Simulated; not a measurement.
## Isomers

Structures of C3H5B, singlet, relaxed at PBE0-D4/def2-TZVP (vibrations not checked; lower isomers may exist, and structures with a doubtful reference or unclear bonds are left out). Basis: def2-TZVPP; cores frozen in the correlated methods. B3LYP uses VWN-RPA correlation.

Rank them by CCSD(T) energy, lowest first, and give each one's height above the lowest. Links in brackets join atoms within 1.22 times the sum of their covalent radii (1.1 for two metals). (To be estimated.)
A.
C₃H₅B ([CH][C][BH][CH3])
```
9
angstrom
C -1.3950 1.2710 -0.8646
C -0.4684 0.8441 -0.2160
B 0.6891 0.3103 0.5980
C 0.8733 -1.2038 0.9029
H 1.5012 1.1006 0.9885
H -2.2106 1.6504 -1.4363
H 1.7260 -1.5492 0.2996
H 0.0166 -1.8332 0.6622
H 1.1788 -1.3710 1.9402
```
B.
C₃H₅B ([BH]1[CH]2[CH2][CH]12)
```
9
angstrom
B -0.2382 0.8398 -0.3358
C 0.7353 -0.2738 -0.5209
C 0.0121 -1.4419 0.0624
C -0.2322 -0.1537 0.7755
H -0.4519 1.9723 -0.6002
H 0.6097 -2.1926 0.5779
H 1.8189 -0.2487 -0.5789
H -0.8056 -1.8687 -0.5083
H 0.0274 -0.0264 1.8217
```
C.
C₃H₅B ([BH2][CH]1[CH][CH]1)
```
9
angstrom
B -0.5166 1.1696 -0.6549
C 0.4894 0.1180 -0.1997
C 0.0110 -1.3177 0.0982
C 0.2658 -0.6256 1.1330
H -0.1882 2.0900 -1.3498
H -1.6615 1.0742 -0.3102
H 1.5319 0.2024 -0.5129
H -0.2854 -2.2232 -0.3991
H 0.3535 -0.4878 2.1953
```
D.
C₃H₅B ([BH][CH][CH][CH2])
```
9
angstrom
B -1.6538 -0.5790 0.6872
C -0.8812 0.3890 0.0753
C 0.4914 0.5512 -0.3634
C 1.4740 -0.3446 -0.2527
H -2.4001 -1.3272 1.2003
H -1.5450 1.2476 -0.1034
H 0.7260 1.5053 -0.8274
H 2.4700 -0.1232 -0.6147
H 1.3187 -1.3191 0.1987
```

By the calculation: A (0.000 eV), B (0.509 eV), D (0.993 eV), C (1.676 eV). Heights count from the lowest.

Do PBE-D4, r2SCAN-D4, PBE0-D4, B3LYP-D4, wB97M-V, HF, MP2 give the same order? (A judgement: the text doesn't fix the answer.)

Computed: All do.

T1 diagnostic: at most 0.013. The restricted Hartree–Fock reference is unstable towards an unrestricted one at one or more of these structures.

For scale, one of the runs: CCSD(T)/def2-TZVPP, 194 basis functions, launched by `dft run in.yaml --threads 2 --pin off --events-out ev --progress --plain --max-ram 4352MiB`. The run took 48 s on 2 CPU threads of an Arm Neoverse V1 (shared host), with 2.3 GiB of host memory at its peak.
